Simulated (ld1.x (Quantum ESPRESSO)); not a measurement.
## PBE RRKJ dataset for Ce (Z = 58), fully relativistic all-electron reference.

ld1.x (Quantum ESPRESSO) 7.5 input, shortened:

```
&input
   title='Ce', zed=58., rel=2, dft='PBE', iswitch=3,
   config='[Xe] 4f1 5d1 6s0 6p0', rel_dist='average'
 /
 &inputp
   pseudotype=2, tm=.false., lloc=0,
   nlcc=.true., new_core_ps=.true., rcore=0.75
 /
4
5P  2  1   6.00   0.00  3.00  3.00  0.0
5D  3  2   1.00   0.00  0.80  0.80  0.0
4F  4  3   1.00   0.00  1.25  1.25  0.0
5S  1  0   2.00   0.00  1.60  1.60  0.0
 &test
   configts(1)='4f1 5s2 5p6 5d1 6s0 6p0'
 /
```

Open shells are filled in proportion to 2j + 1 (rel_dist='average').

(1) Does the generator finish with these settings?

## Answers

(1) No. ld1.x (Quantum ESPRESSO) 7.5 stopped with "run_pseudo: Errors in PS-KS equation": the pseudo-atom solver did not find the valence states with the expected number of nodes, which is the usual sign of a ghost state. The 5d radius of 0.80 bohr lies inside the outermost node of the all-electron wave at 0.92 bohr. Before that it printed "Warning: n=3, l=2 expected 0 nodes, found 1".

Run time: the calculation behind this lasted 0.79 s of wall time on one thread (processor not recorded).
